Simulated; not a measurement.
The numbers below are computed, except where a source is named.
Neutral neptunium, configuration [Rn] 5f4 6d2 7s1 (not the ground configuration).

Code: a radial shooting solver on a logarithmic mesh with Libxc functionals. Model: Dirac Kohn-Sham, BLYP, spin-unpolarised, spherical densities, point nucleus; open shells fill j = l - 1/2 first.

Energy parts (eV):
| part | energy |
|---|---|
| total | -785885.65 |
| kinetic | 970556.22 |
| electron-nucleus | -2035713.69 |
| Hartree | 292599.59 |
| exchange-correlation | -13327.77 |

Orbitals (lengths in bohr, moments of r in powers of bohr; <r^-3> diverges for s and p1/2; r(max) is where P^2 peaks; r(90%) holds 90 % of the orbital's charge):
orbital  occ.  eigenvalue (eV)  r(90%)  <r^-3>       <r^4>    r(max)
1s1/2       2        -118947.0  0.0249       -   1.843e-07  0.007950
2s1/2       2        -22304.18  0.0880       -  0.00002489   0.04771
2p1/2       2        -21508.63  0.0762       -  0.00001421   0.03396
2p3/2       4        -17465.48  0.0899   36760  0.00002734   0.04303
3s1/2       2        -5649.102   0.214       -   0.0008853    0.1348
3p1/2       2        -5288.785   0.206       -   0.0007502    0.1247
3p3/2       4        -4354.487   0.232    9159    0.001208    0.1427
3d3/2       4        -3788.787   0.207    1632   0.0007626    0.1096
3d5/2       6        -3600.503   0.214    1248   0.0008735    0.1144
4s1/2       2        -1447.948   0.450       -     0.01788    0.2998
4p1/2       2        -1285.361   0.453       -     0.01819    0.2957
4p3/2       4        -1040.420   0.505    2430     0.02802    0.3305
4d3/2       4        -782.9721   0.512   407.0     0.02923    0.3181
4d5/2       6        -738.1146   0.527   302.7     0.03292    0.3281
4f5/2       6        -399.5825   0.534   75.20     0.03451    0.2783
4f7/2       8        -387.7840   0.542   70.28     0.03655    0.2827
5s1/2       2        -322.6865   0.922       -      0.3191    0.6213
5p1/2       2        -259.1228   0.966       -      0.3823    0.6388
5p3/2       4        -200.3173    1.08   581.0      0.5950    0.7109
5d3/2       4        -107.5806    1.23   80.74       1.003    0.7665
5d5/2       6         -98.8437    1.27   59.17       1.145    0.7901
5f5/2       4          -3.1584    2.34   6.386       17.96     1.013
5f7/2       0          -2.2179    2.46   5.733       24.05     1.034
6s1/2       2         -48.1832    2.05       -       7.782     1.320
6p1/2       2         -29.7942    2.33       -       12.98     1.440
6p3/2       4         -20.3097    2.71   88.64       23.82     1.640
6d3/2       2          -1.8052    5.44   4.410       415.2     2.360
6d5/2       0          -1.3613    6.03   2.835       634.7     2.517
7s1/2       1          -3.7937    6.10       -       598.1     3.470

The highest occupied level is 6d3/2 at -1.805 eV. The configuration is held as typed, so some empty levels lie below it. The density falls to 0.001 e/bohr^3 at r = 5.20 bohr. Summed over all electrons, <r^2> = 101.4 bohr^2, which gives a Langevin (diamagnetic) susceptibility term of -80.3 x 10^-6 cm^3/mol.

Time and hardware: the run behind this took 0.2 s of wall time on one thread (processor not recorded).
